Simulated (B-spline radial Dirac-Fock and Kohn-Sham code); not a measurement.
## Rn²⁺ 4p3/2: cross section and angular parameters

System: radon as Rn²⁺, configuration [Xe] 4f14 5d10 6s2 6p4; threshold 800.4 eV (orbital energy of the model). Level of theory: Dirac-Hartree-Slater photoionisation with a Latter tail; cross sections with all multipoles, angular parameters from the dipole term and its interference with E2; a radial finite-basis atomic code.

Input of the calculation (task.json; shells as n, l, electrons):

```json
{"items": [{
  "Z": 86,
  "q": 2,
  "cfg": [[1, 0, 2], [2, 0, 2], [2, 1, 6], [3, 0, 2], [3, 1, 6], [3, 2, 10], [4, 0, 2], [4, 1, 6], [4, 2, 10], [4, 3, 14], [5, 0, 2], [5, 1, 6], [5, 2, 10], [6, 0, 2], [6, 1, 4]],
  "A": 222,
  "rrms": 5.6915,
  "do": "xps",
  "hv": [50.3, 50.4, 51.2, 78.4, 80, 113.0, 191.0, 213.0, 300, 389.0, 450.0, 832.0, 1000, 1670.0, 2660.0, 2830.0, 2930.0, 2984.4, 3430.0, 3730.0, 4710.0, 4840.0, 5480.0, 6000, 7420.0, 8047.8, 8690.0, 9251.7, 9600.0, 12000]
}]}
```

Command: `python xray2_run.py task.json out`

For linearly polarised light dσ/dΩ = σ/(4π) [1 + β P₂(cos θ) + (δ + γ cos²θ) sin θ cos φ], with θ from the polarisation vector and φ the angle between the beam and the projection of the electron momentum on the plane normal to the polarisation.

```tsv
hν (eV)	σ (kb)	β	γ	δ
832	175	-0.505	-0.338	0.145
1000	149	0.407	0.057	0.124
1670	80.5	1.250	0.366	0.023
2660	39.5	1.545	0.133	0.000
2830	35.6	1.571	0.098	0.000
2930	33.5	1.584	0.080	0.000
2984.4	32.5	1.591	0.070	0.000
3430	25.5	1.637	0.007	0.001
3730	21.9	1.661	-0.021	0.002
4710	14.2	1.711	-0.054	0.007
4840	13.4	1.715	-0.052	0.007
5480	10.5	1.733	-0.031	0.010
6000	8.70	1.743	0.001	0.012
7420	5.57	1.756	0.127	0.017
8047.8	4.67	1.758	0.194	0.019
8690	3.95	1.759	0.269	0.021
9251.7	?	?	?	?
9600	3.15	1.757	0.379	0.024
12000	1.88	1.745	0.678	0.030
```

Q: Give the values at Ga Kα (9251.7 eV).

A: σ = 3.43 kb, β = 1.758, γ = 0.336, δ = 0.023.
